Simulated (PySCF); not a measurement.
A series of related molecules.

All values: PBE0/def2-SVPD (PySCF) at PBE0-D3(BJ)/def2-SVP geometries, gas phase, one conformer each. Core orbitals are frozen in the response; Δα² is half the sum of the squared differences of the principal polarisabilities.

Task: Rank by polarisability anisotropy Δα, lowest first.
A. `[CH3:1][CH2:2][O:3][c:4]1[cH:5][cH:6][cH:7][n:8][cH:9]1` with C1–C2–O3–C4 -178°, C2–O3–C4–C5 179°
B. `CC#Cc1cccnc1`
C. `CC(C)(C)C1=CC=CN=C1` (3-tert-butylpyridine)
D. `[NH2:1][CH2:2][c:3]1[cH:4][cH:5][cH:6][n:7][cH:8]1` with H–N1–C2–C3 58° and -57°, N1–C2–C3–C4 87° (3-(aminomethyl)pyridine)
E. `[SiH3:1][NH:2][c:3]1[cH:4][cH:5][cH:6][n:7][cH:8]1` with Si1–N2–C3–C4 0°
F. `[CH3:1][CH2:2][CH2:3][c:4]1[cH:5][cH:6][cH:7][n:8][cH:9]1` with C1–C2–C3–C4 180°, C2–C3–C4–C5 87° (3-propylpyridine)

Result: D (6.43 Å³), C (7.17 Å³), F (7.82 Å³), A (8.67 Å³), E (9.40 Å³), B (14.50 Å³).

Task: Rank by dipole moment, lowest first.
A. `CC#Cc1cccnc1`
B. `[CH3:1][S:2](=[O:3])(=[O:4])[c:5]1[cH:6][cH:7][cH:8][n:9][cH:10]1` with C1–S2–C5–C6 95°
C. `[CH3:1][S@:2](=[O:3])[c:4]1[cH:5][cH:6][cH:7][n:8][cH:9]1` with C1–S2–C4–C5 108°
D. `[NH2:1][CH2:2][c:3]1[cH:4][cH:5][cH:6][n:7][cH:8]1` with H–N1–C2–C3 58° and -57°, N1–C2–C3–C4 87°
E. `[O:1]=[S:2](=[O:3])([OH:4])[c:5]1[cH:6][cH:7][cH:8][n:9][cH:10]1` with O1–S2–O4–H 150°, O1–S2–C5–C6 27°
F. `[CH3:1][C:2](=[S:3])[c:4]1[cH:5][cH:6][cH:7][n:8][cH:9]1` with C1–C2–C4–C5 -179°

Result: F (1.07 D), D (1.97 D), C (2.24 D), A (2.67 D), E (3.75 D), B (4.69 D).

Task: Rank by HOMO–LUMO gap, lowest first.
A. `CC(=S)c1cccnc1`
B. `n1cc(ccc1)S(O)(=O)=O`
C. `[SiH3]Nc1cccnc1`
D. `O(c1cnccc1)CC`
E. `O=COc1cccnc1`
F. `c1ccc(cn1)COC`

Result: A (3.74 eV), C (5.63 eV), D (6.01 eV), B (6.20 eV), E (6.32 eV), F (6.54 eV).

All values together:

```csv
SMILES,formula,μ (D),HOMO (eV),LUMO (eV),α (Å³),Δα (Å³),electrons,α per electron (Å³),ΔSCF removal energy (eV)
CS(=O)(=O)c1cccnc1,C6H7NO2S,4.69,-7.97,-1.79,14.93,7.21,82,0.182,9.77
CC#Cc1cccnc1,C8H7N,2.67,-6.85,-1.21,15.70,14.50,62,0.253,8.57
O=S(=O)(O)c1cccnc1,C5H5NO3S,3.75,-8.15,-1.96,13.65,7.23,82,0.166,10.05
[SiH3]Nc1cccnc1,C5H8N2Si,2.55,-6.38,-0.75,15.05,9.40,66,0.228,8.10
CCOc1cccnc1,C7H9NO,2.13,-6.79,-0.78,13.94,8.67,66,0.211,8.61
CCCc1cccnc1,C8H11N,2.53,-7.27,-0.78,14.89,7.82,66,0.226,–
C[S@](=O)c1cccnc1,C6H7NOS,2.24,-7.02,-1.31,14.88,7.89,74,0.201,8.85
CC(=S)c1cccnc1,C7H7NS,1.07,-6.60,-2.86,16.90,12.48,72,0.235,8.43
O=COc1cccnc1,C6H5NO2,0.66,-7.58,-1.27,12.19,8.34,64,0.190,9.44
COCc1cccnc1,C7H9NO,2.68,-7.27,-0.72,13.79,7.90,66,0.209,9.02
CC(C)(C)c1cccnc1,C9H13N,2.52,-7.22,-0.70,16.46,7.17,74,0.222,–
NCc1cccnc1,C6H8N2,1.97,-7.04,-0.96,12.49,6.43,58,0.215,8.88
```

Conformers: `[CH3:1][S:2](=[O:3])(=[O:4])[c:5]1[cH:6][cH:7][cH:8][n:9][cH:10]1` with C1–S2–C5–C6 95°; `[O:1]=[S:2](=[O:3])([OH:4])[c:5]1[cH:6][cH:7][cH:8][n:9][cH:10]1` with O1–S2–O4–H 150°, O1–S2–C5–C6 27°; `[SiH3:1][NH:2][c:3]1[cH:4][cH:5][cH:6][n:7][cH:8]1` with Si1–N2–C3–C4 0°; `[CH3:1][CH2:2][O:3][c:4]1[cH:5][cH:6][cH:7][n:8][cH:9]1` with C1–C2–O3–C4 -178°, C2–O3–C4–C5 179°; `[CH3:1][CH2:2][CH2:3][c:4]1[cH:5][cH:6][cH:7][n:8][cH:9]1` with C1–C2–C3–C4 180°, C2–C3–C4–C5 87°; `[CH3:1][S@:2](=[O:3])[c:4]1[cH:5][cH:6][cH:7][n:8][cH:9]1` with C1–S2–C4–C5 108°; `[CH3:1][C:2](=[S:3])[c:4]1[cH:5][cH:6][cH:7][n:8][cH:9]1` with C1–C2–C4–C5 -179°; `[O:1]=[CH:2][O:3][c:4]1[cH:5][cH:6][cH:7][n:8][cH:9]1` with O1–C2–O3–C4 2°, C2–O3–C4–C5 -8°; `[CH3:1][O:2][CH2:3][c:4]1[cH:5][cH:6][cH:7][n:8][cH:9]1` with C1–O2–C3–C4 -178°, O2–C3–C4–C5 16°; `[NH2:1][CH2:2][c:3]1[cH:4][cH:5][cH:6][n:7][cH:8]1` with H–N1–C2–C3 58° and -57°, N1–C2–C3–C4 87°.

A dash marks a removal energy that wasn't run or isn't settled.

Task: By how much does the ΔSCF value exceed −ε(HOMO) over the species that have both?

Result: By 1.72 to 1.90 eV, 1.81 eV on average, over 10 species.

Time and hardware: 12 timed runs behind this (TDDFT PBE0/def2-SVPD; inputs of 14 to 23 atoms) took 2.3 to 15 min of wall time each (median 4.8 min), on one thread of Intel Xeon 6975P-C or Intel Xeon Platinum 8488C (where recorded). Some hosts were shared with other jobs.
